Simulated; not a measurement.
Reactions of `CSC=N`.

Computed with an electronic-structure code on PBE0-D4/def2-TZVP structures; ΔE is electronic, products minus reactants. CBS: MP2 limit from def2 TZ/QZ plus the TZ coupled-cluster correction, frozen cores. This one scheme is used for every species, atoms too. DFT in def2-TZVPP. No spin–orbit coupling; open shells (•) take unrestricted orbitals. Spin–orbit coupling would lower the free atoms: a little for C, S. Elements past krypton have def2 core potentials. For Sn outer-core shells are correlated without core-valence functions, so the limit isn't a true one: a few kJ/mol of doubt a bond, and 10 to 20 or more in all where bonds break to atoms. Each species was taken in one conformer, which may not be the lowest.

```
                                                    reaction  CCSD(T)/CBS(def2) (kJ/mol)
                          `CSC=N` + `C=N` → `C=NC=N` + CH₃SH                          10
                                         `CSC=N` → `CC(N)=S`                         -59
             `CSC=N` + `[SH][SnH3]` → `N=C[S][SnH3]` + CH₃SH                          22
                             `CSC=N` → 2 C• + 5 H• + N• + S•                           ?
                                           `CSC=N` → `C=NCS`                          52
                        `CSC=N` → `[CH2]` (triplet) + `N=CS`                           ?
                                         `CSC=N` → `C=C(N)S`                          16
                                           `CSC=N` → `N=CCS`                          18
                           `CSC=N` + `SSS` → `CSSS` + `N=CS`                           ?
`CSC=N` + `N[SiH]1[SiH2]S1` → `C[Si@@H]1S[Si@@H]1N` + `N=CS`                         -38
```

Problem. Fill in the missing values. (An estimate is asked.)

Solution. The program gave: `CSC=N` → 2 C• + 5 H• + N• + S•: +3344.1 kJ/mol; `CSC=N` → `[CH2]` (triplet) + `N=CS`: +442.6 kJ/mol; `CSC=N` + `SSS` → `CSSS` + `N=CS`: +0.2 kJ/mol.

Largest T1 diagnostic: 0.016, for `CC(N)=S`.

Wall times of runs on species here (3 to 12 atoms): PBE0-D4/def2-TZVPP single point (16 runs), 0.35 to 4.5 s each; PBE0-D4/def2-TZVP relaxation (16 runs), 2.4 s to 1.9 min each; CCSD(T)/def2-TZVPP single point (16 runs), 1 s to 3 min each; PBE0-D4/def2-TZVP vibrational analysis (13 runs), 1.9 s to 2.4 min each. They ran on 2 to 4 threads of various AMD EPYC, Arm Neoverse and Intel Xeon processors (where recorded). Some hosts were shared with other jobs. The program was a development build.
